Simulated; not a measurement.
Reactions of `F[Si](F)(Cl)S[SiH2]Cl`.

Computed with an electronic-structure code on PBE0-D4/def2-TZVP structures; ΔE is electronic, products minus reactants. CCSD(T)/CBS is the MP2 limit (def2-TZVPP, def2-QZVPP) plus CCSD(T) − MP2 in def2-TZVPP, frozen cores. This one scheme is used for every species. DFT in def2-TZVPP. Elements past krypton have def2 core potentials. For Ge, I outer-core shells are correlated without core-valence functions, which leaves a few kJ/mol of doubt a bond. Scalar relativity is left out up to krypton. One conformer a species, not always the lowest.

```csv
reaction,CCSD(T)/CBS(def2) (eV)
`F[Si](F)(Cl)S[SiH2]Cl` + HCl → `F[Si](F)(Cl)Cl` + `S[SiH2]Cl`,-0.33
`F[Si](F)(Cl)S[SiH2]Cl` + `O[SiH](F)S` → `O[SiH](F)S[SiH2]Cl` + `F[Si](F)(S)Cl`,-0.03
`F[Si](F)(Cl)S[SiH2]Cl` + H₂ → `F[SiH](F)S[SiH2]Cl` + HCl,0.80
`F[Si](F)(Cl)S[SiH2]Cl` + HI → `F[Si](F)(Cl)I` + `S[SiH2]Cl`,?
`F[Si](F)(Cl)S[SiH2]Cl` + `O[SiH2]S` → `O[SiH2]S[SiH2]Cl` + `F[Si](F)(S)Cl`,-0.05
`F[Si](F)(Cl)S[SiH2]Cl` → `F[Si](F)(S)Cl` + `[SiH]Cl`,2.70
`F[Si](F)(Cl)S[SiH2]Cl` + H₂S → `F[Si](F)(S)Cl` + `S[SiH2]Cl`,?
`F[Si](F)(Cl)S[SiH2]Cl` + `[NH2][GeH2][Cl]` → `F[Si](F)(Cl)[NH][GeH2][Cl]` + `S[SiH2]Cl`,-0.21
`F[Si](F)(Cl)S[SiH2]Cl` + `NCF` → `FCN[SiH2]Cl` + `F[Si](F)(S)Cl`,0.11
`F[Si](F)(Cl)S[SiH2]Cl` + `C[SiH](N)Cl` → `C[SiH](Cl)N[SiH2]Cl` + `F[Si](F)(S)Cl`,?
```

Q: Fill in the missing values. (An estimate is asked.)

A: The calculation gave: `F[Si](F)(Cl)S[SiH2]Cl` + HI → `F[Si](F)(Cl)I` + `S[SiH2]Cl`: -0.14 eV; `F[Si](F)(Cl)S[SiH2]Cl` + H₂S → `F[Si](F)(S)Cl` + `S[SiH2]Cl`: +0.04 eV; `F[Si](F)(Cl)S[SiH2]Cl` + `C[SiH](N)Cl` → `C[SiH](Cl)N[SiH2]Cl` + `F[Si](F)(S)Cl`: -0.06 eV.

Largest T1 diagnostic: 0.013, for `[SiH]Cl`.

Wall times of runs on species here (2 to 13 atoms): PBE0-D4/def2-TZVPP single point (21 runs), 0.05 to 8 s each on 2 to 4 threads, plus one NVIDIA H100 GPU for 4 of the runs; PBE0-D4/def2-TZVP vibrational analysis (16 runs), 0.15 s to 3 min each on 2 to 4 threads, plus one NVIDIA H100 GPU for 2 of the runs. They ran on various AMD EPYC and Arm Neoverse processors (where recorded). Some hosts and some GPUs were shared, so the times are rough. The program was a development build.
